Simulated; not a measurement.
Species: Th+. Configuration: [Rn] 6d1 7s2.

All-electron calculation, Dirac Kohn-Sham, PBE, spin-unpolarised, spherical densities, point nucleus; open shells fill j = l - 1/2 first. Program: a radial shooting solver on a logarithmic mesh with Libxc functionals.

Energy parts (eV):
| part | energy |
|---|---|
| total | -722089.75 |
| kinetic | 875919.51 |
| electron-nucleus | -1855048.02 |
| Hartree | 269537.32 |
| exchange-correlation | -12498.56 |

Orbitals (lengths in bohr, moments of r in powers of bohr; <r^-3> diverges for s and p1/2; r(max) is where P^2 peaks):
orbital  occ.  eigenvalue (eV)    r(max)  <r^-3>      <r>
1s1/2       2        -109824.2  0.008434       -  0.01409
2s1/2       2        -20347.77   0.05016       -  0.05842
2p1/2       2        -19601.97   0.03601       -  0.04745
2p3/2       4        -16167.09   0.04469   32620  0.05741
3s1/2       2        -5103.920    0.1414       -   0.1520
3p1/2       2        -4766.309    0.1311       -   0.1430
3p3/2       4        -3979.541    0.1484    8013   0.1610
3d3/2       4        -3442.684    0.1144    1422   0.1390
3d5/2       6        -3281.344    0.1190    1108   0.1443
4s1/2       2        -1288.465    0.3154       -   0.3314
4p1/2       2        -1137.624    0.3116       -   0.3303
4p3/2       4        -934.8608    0.3455    2085   0.3663
4d3/2       4        -693.9495    0.3337   345.1   0.3643
4d5/2       6        -656.4712    0.3436   261.9   0.3753
4f5/2       6        -340.5192    0.2942   63.47   0.3676
4f7/2       8        -330.9650    0.2986   59.56   0.3732
5s1/2       2        -289.2838    0.6608       -   0.6980
5p1/2       2        -231.9499    0.6821       -   0.7288
5p3/2       4        -185.5124    0.7538   475.9   0.8078
5d3/2       4        -101.8304    0.8216   64.00   0.9136
5d5/2       6         -94.9983    0.8455   47.97   0.9419
6s1/2       2         -52.9253     1.414       -    1.534
6p1/2       2         -36.3568     1.545       -    1.712
6p3/2       4         -28.4153     1.728   79.16    1.929
6d3/2       1          -9.8052     2.305   6.003    2.798
6d5/2       0          -9.1776     2.397   4.368    2.913
7s1/2       2         -10.0375     3.360       -    3.726
7p1/2       0          -6.6356     3.979       -    4.481
7p3/2       0          -5.6259     4.454   10.30    5.000

The highest occupied level is 6d3/2 at -9.805 eV. Summed over all electrons, <r^2> = 89.00 bohr^2, which gives a Langevin (diamagnetic) susceptibility term of -70.5 x 10^-6 cm^3/mol. For comparison, the ionisation energy in NIST's Atomic Spectra Database is 12.1 eV (measured). In exact Kohn-Sham theory the highest level is minus the ionisation energy, but local and semilocal functionals leave it too shallow, through self-interaction and a potential that decays too fast; potentials with the right tail come closer.

Beside tabulated values, note that spin-unpolarised runs miss the spin-polarisation part of the exchange energy of open shells.

Time and hardware: the run behind this took 0.26 s of wall time on one thread (processor not recorded).
